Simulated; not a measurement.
A geometry relaxed with B3LYP-D3(BJ)/def2-TZVP, charge 1, multiplicity 1:

```xyz
3

N     -1.3281    -0.0013     0.0000
C     -0.1269     0.0013     0.0000
S      1.4550    -0.0001     0.0000
```

Q: Write the SMILES and the bond lengths and angles.

A: `N#C[S+]`
Bonds (Å): N1–C2 1.201, C2–S3 1.582. Bond angles (°): N1–C2–S3 179.8.
